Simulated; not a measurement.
Results of a calculation; reference values are marked as such.
Task: These are the eigenvalues of the occupied orbitals of an atom or ion with whole-number occupations (eV). Level of theory: Dirac Kohn-Sham, LDA (Slater exchange, Perdew-Wang correlation), spin-unpolarised, spherical densities, finite nucleus; Fermi nuclear charge, rms radius of each element as measured or else 0.836 A^(1/3) + 0.57 fm (a radial shooting solver on a logarithmic mesh with Libxc functionals).

orbital  eigenvalue
1s1/2     -138487.9
2s1/2     -26615.33
2p1/2     -25776.51
2p3/2     -20233.34
3s1/2     -6871.292
3p1/2     -6477.900
3p3/2     -5176.457
3d3/2     -4551.958
3d5/2     -4299.716
4s1/2     -1820.992
4p1/2     -1637.802
4p3/2     -1285.885
4d3/2     -994.7627
4d5/2     -931.9104
4f5/2     -547.9029
4f7/2     -530.5539
5s1/2     -416.3599
5p1/2     -340.8158
5p3/2     -249.9149
5d3/2     -138.9852
5d5/2     -125.5129
6s1/2      -57.8666
6p1/2      -35.5269
6p3/2      -21.7166
5f5/2       -5.6054
7s1/2       -4.2214
5f7/2       -3.8193

Which element is it, and in what charge state? The configuration may be excited. Open shells, if any, are shared by 2j + 1.

Result: Z = 99, einsteinium, charge 0: Es in [Rn] 5f11 7s2. The list shows which subshells hold electrons but not how many an open one holds; the 1s level, -5089.3 hartree, gives Z - s = 100.9 by -(Z - s)^2/2, which with screening and relativity narrows Z to a few neighbours, and the depths of the outer levels then fix element, charge and occupations together.

Run time: the calculation behind this took 0.3 s of wall time on one thread (processor not recorded).
